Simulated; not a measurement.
Gas-phase electronic energies from the program, PBE0-D4/def2-TZVP geometries. CBS: MP2 limit from def2 TZ/QZ plus the TZ coupled-cluster correction, frozen cores. Functionals use def2-TZVPP. B3LYP here is the variant with VWN-RPA as its local correlation; programs differ in this. One conformer a species, not always the lowest.

Consider the redistribution: `CO[SiH](O)O[SiH3]` + `O[SiH2]O[SiH2]F` → `CO[SiH](O)O[SiH2]O` + `F[SiH2]O[SiH3]`.

```json
{"level": "PBE-D4", "ΔE (kJ/mol)": "-5.3", "difference from CCSD(T)/CBS": "0.0"}
{"level": "r2SCAN-D4", "ΔE (kJ/mol)": "-5.7", "difference from CCSD(T)/CBS": "-0.4"}
{"level": "PBE0-D4", "ΔE (kJ/mol)": "-5.1", "difference from CCSD(T)/CBS": "0.2"}
{"level": "B3LYP-D4", "ΔE (kJ/mol)": "-5.2", "difference from CCSD(T)/CBS": "0.1"}
{"level": "ωB97X-V", "ΔE (kJ/mol)": "-5.7", "difference from CCSD(T)/CBS": "-0.4"}
{"level": "ωB97M-V", "ΔE (kJ/mol)": "-6.1", "difference from CCSD(T)/CBS": "-0.8"}
{"level": "B2PLYP", "ΔE (kJ/mol)": "-3.7", "difference from CCSD(T)/CBS": "1.6"}
{"level": "PBE", "ΔE (kJ/mol)": "-3.3", "difference from CCSD(T)/CBS": "2.0"}
{"level": "r2SCAN", "ΔE (kJ/mol)": "-5.2", "difference from CCSD(T)/CBS": "0.1"}
{"level": "PBE0", "ΔE (kJ/mol)": "-3.4", "difference from CCSD(T)/CBS": "1.9"}
{"level": "B3LYP", "ΔE (kJ/mol)": "-2.1", "difference from CCSD(T)/CBS": "3.2"}
{"level": "HF/def2-TZVPP", "ΔE (kJ/mol)": "0.7", "difference from CCSD(T)/CBS": "6.0"}
{"level": "MP2/def2-TZVPP", "ΔE (kJ/mol)": "-5.4", "difference from CCSD(T)/CBS": "-0.1"}
{"level": "SCS-MP2/def2-TZVPP", "ΔE (kJ/mol)": "-4.2", "difference from CCSD(T)/CBS": "1.1"}
{"level": "CCSD/def2-TZVPP", "ΔE (kJ/mol)": "-4.3", "difference from CCSD(T)/CBS": "1.0"}
{"level": "CCSD(T)/def2-TZVPP", "ΔE (kJ/mol)": "-5.4", "difference from CCSD(T)/CBS": "-0.1"}
{"level": "HF/def2-QZVPP", "ΔE (kJ/mol)": "1.1", "difference from CCSD(T)/CBS": "6.4"}
{"level": "MP2/def2-QZVPP", "ΔE (kJ/mol)": "-5.2", "difference from CCSD(T)/CBS": "0.1"}
{"level": "SCS-MP2/def2-QZVPP", "ΔE (kJ/mol)": "-4.0", "difference from CCSD(T)/CBS": "1.3"}
{"level": "HF/CBS(def2)", "ΔE (kJ/mol)": "1.2", "difference from CCSD(T)/CBS": "6.5"}
{"level": "MP2/CBS(def2)", "ΔE (kJ/mol)": "-5.3", "difference from CCSD(T)/CBS": "0.0"}
{"level": "CCSD/CBS(def2)", "ΔE (kJ/mol)": "-4.2", "difference from CCSD(T)/CBS": "1.1"}
{"level": "CCSD(T)/CBS", "ΔE (kJ/mol)": "-5.3", "difference from CCSD(T)/CBS": "0"}
```

Largest T1 diagnostic among the species: 0.012.

In def2-TZVPP, CCSD(T) changes the Hartree–Fock value by −6.1 kJ/mol (the triples alone add −1.1 kJ/mol) and MP2 changes it by −6.2 kJ/mol. The D4 term adds −3.2 kJ/mol with B3LYP and −1.6 kJ/mol with PBE0; it sums over pairs of atoms, weighted by their polarisabilities, and B3LYP, whose exchange is more repulsive, gets the larger term.

CCSD(T)/CBS has its own doubt, a few kJ/mol and more with outer-core shells, so smaller differences from it don't rank the levels.

Wall-clock times of runs on species here (9 to 15 atoms): PBE-D4/def2-TZVPP single point (4 runs), 2.3 to 3.3 s each on 2 to 4 threads, plus one NVIDIA H100 GPU for 2 of the runs; r2SCAN-D4/def2-TZVPP single point (4 runs), 2.7 to 5.5 s each on 2 to 4 threads, plus one NVIDIA H100 GPU for 2 of the runs; wB97X-V/def2-TZVPP single point (4 runs), 2.9 to 11 s each on 2 to 4 threads, plus one NVIDIA H100 GPU for 2 of the runs; B97M-V/def2-TZVPP single point (2 runs), 8 to 10 s each on 2 to 4 threads; CCSD(T)/def2-TZVPP single point (4 runs), 15 s to 2.5 min each on 2 to 4 threads, plus one NVIDIA H100 GPU for 2 of the runs; PBE0-D4/def2-TZVP vibrational analysis (2 runs), 2 to 2.1 min each on 2 to 4 threads. They ran on AMD EPYC 7R13 or Arm Neoverse V1 (where recorded). Some hosts and some GPUs were shared, and the program was a development build.
